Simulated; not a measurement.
Consider the stannylene formation by 1,1-elimination: `[CH3][Sn]([NH2])([NH2])[NH2]` → CH₃NH₂ + `[NH2][Sn][NH2]`.

Calculated with an electronic-structure code (gas phase, PBE0-D4/def2-TZVP geometries, no zero-point term in ΔE). CCSD(T)/CBS is the MP2 limit (def2-TZVPP, def2-QZVPP) plus CCSD(T) − MP2 in def2-TZVPP, frozen cores. DFT in def2-TZVPP. HSE06 is defined as in plane-wave codes. def2 core potentials past Kr. For Sn outer-core shells are correlated without core-valence functions, which leaves a few kJ/mol of doubt a bond. Each species was taken in one conformer, which may not be the lowest.

(1) Is it downhill or uphill in electronic energy at CCSD(T)/CBS, and by how much? (An estimate is asked.)

(2) What do these levels give: HSE06-D4, PBE0, r2SCANh, CCSD/def2-SVP, CCSD(T)/def2-TZVPP, SCS-MP2/def2-QZVPP? (An estimate is asked.)

Largest T1 diagnostic among the species: 0.016.

Results:

(1) The program gave: Uphill: ΔE = +54.0 kJ/mol.

(2) The program gave: HSE06-D4 37.7, PBE0 28.7, r2SCANh 37.1, CCSD/def2-SVP 20.7, CCSD(T)/def2-TZVPP 55.0, SCS-MP2/def2-QZVPP 46.4 kJ/mol.

From r2SCAN to r2SCAN0 (25 % exact exchange), in def2-TZVPP and without D4, ΔE moves by +4.9 kJ/mol. In def2-TZVPP, CCSD(T) changes the Hartree–Fock value by +35.2 kJ/mol (the triples alone add +6.1 kJ/mol) and MP2 changes it by +38.1 kJ/mol. Leaving LDA and LC-ωPBE aside and taking each functional with its dispersion term where it has one, the values, not all of them listed here, spread over 47.1 kJ/mol, from BLYP-D4 to PBE-QIDH. LDA lies +23.8 kJ/mol from PBE without D4.

Wall times of runs on species here (7 to 14 atoms): BLYP-D4/def2-TZVPP single point (3 runs), 0.9 to 1.9 s each; CCSD(T)/def2-SVP single point (3 runs), 0.6 to 12 s each; PBE0-D4/def2-TZVP relaxation (3 runs), 4.4 to 75 s each; PBE0-D4/def2-TZVP vibrational analysis (3 runs), 25 s to 5.1 min each. They ran on 2 to 4 threads of Arm Neoverse V1 or Intel Xeon Platinum 8488C (where recorded). Some hosts were shared with other jobs. The program was a development build.
